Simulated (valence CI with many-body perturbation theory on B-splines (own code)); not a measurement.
# Fm²⁸⁺ in brief

Method: valence CI with perturbative core correlation (CI+MBPT): four valence electrons over a frozen Dirac-Fock core [Xe] 4f14, radial functions for each j: 7 s, 7 p, 8 d, 6 f, 4 g, 1 h, with the one-electron correlation potential Σ1, the two-electron term Σ2, the three-electron term Σ3, Breit, model QED; selected CI, second order for the rest, scaled by the run's own slope (own B-spline code, finite nucleus).

The last digits are not significant, and no measured levels were compared; by estimate large intervals hold to a few tenths of a per cent, small ones and those within an open d or f shell to about a per cent. Only levels of the ground parity were solved; by the run's estimate the other parity begins above the list, which can be wrong where configurations are misplaced.

Levels are named by their leading jj configuration (3d3/2^4 stands for four electrons in 3d with j = 3/2), which in mixed levels can hold well under half, so a name can repeat and another be missing.

Rates and lifetimes use the calculated energies. Strong lines usually hold to 10 to 20 %, long lifetimes can be off by a factor of two.

**Question.** What is the ground level?

**Answer.** (5d3/2^4) J=0, composition 60 % 5d⁴ ³P + 26 % 5d⁴ ⁵D + 14 % 5d⁴ ¹S.

**Question.** How well does LS coupling describe the low levels?

**Answer.** Among the lowest 20 levels the leading LS term, summed over configurations, holds 48 % on average. For single configurations the figures are 48 % in LS and 97 % in jj coupling. Terms mix most in the J = 4 level at 160070 cm⁻¹, where the leading one holds 28 %.

**Question.** What is the ionisation energy?

**Answer.** 838.45 eV; NIST lists 837 ± 4 eV (theoretical).

**Question.** Name the longest-lived excited levels whose lifetime is computed, and their main decay.

**Answer.** (5d3/2^3 5d5/2) J=3 at 170700 cm⁻¹ lives 75.5 ms, mostly by M1 to (5d3/2^3 5d5/2) J=4. The lifetime of (5d3/2^3 5d5/2) J=4 is too uncertain to give, and may be longer.

The run behind this took 55 s on one thread of Intel Xeon 6975P-C (Granite Rapids). The host was shared with other jobs.
